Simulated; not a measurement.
Reaction (cleavage of the Si–B bond): `B[SiH2]BO` + `C=N` → `B[SiH2]N=C` + `BO`

Calculated with an electronic-structure code (gas phase, PBE0-D4/def2-TZVP geometries, no zero-point term in ΔE). CCSD(T)/CBS adds triple-zeta CCSD(T) − MP2 to the extrapolated MP2 energy (def2 sets, frozen cores). This one scheme is used for every species. DFT in def2-TZVPP. One conformer a species, not always the lowest.

```tsv
level	ΔE (kJ/mol)	difference from CCSD(T)/CBS
BLYP-D4	-46.7	2.0
B97M-V	-42.3	6.4
PBE-QIDH	-48.4	0.3
BLYP	-44.7	4.0
PBE0	-37.9	10.8
r2SCAN0	-46.5	2.2
HF/def2-SVP	-61.8	-13.1
CCSD(T)/def2-SVP	-39.5	9.2
HF/def2-TZVPP	-70.2	-21.5
HF/CBS(def2)	-71.5	-22.8
CCSD(T)/CBS	-48.7	0
```

Largest T1 diagnostic among the species: 0.016.

In def2-TZVPP, CCSD(T) changes the Hartree–Fock value by +22.9 kJ/mol (the triples alone add +2.7 kJ/mol) and MP2 changes it by +12.2 kJ/mol. Leaving LDA and LC-ωPBE aside and taking each functional with its dispersion term where it has one, the values, not all of them listed here, spread over 28.3 kJ/mol, from BHLYP-D4 to PBE-D4. From BLYP to BHLYP (50 % exact exchange), in def2-TZVPP and without D4, ΔE moves by −14.3 kJ/mol.

CCSD(T)/CBS has its own doubt, a few kJ/mol and more with outer-core shells, so smaller differences from it don't rank the levels.

Wall-clock times of runs on species here (5 to 10 atoms): BLYP-D4/def2-TZVPP single point (4 runs), 0.65 to 2.4 s each; PBE0-D4/def2-TZVP vibrational analysis (4 runs), 11 s to 1.8 min each. They ran on 2 threads of AMD EPYC 7B13 or Intel Xeon Platinum 8488C (where recorded). Some hosts were shared, so the times are rough. The program was a development build.
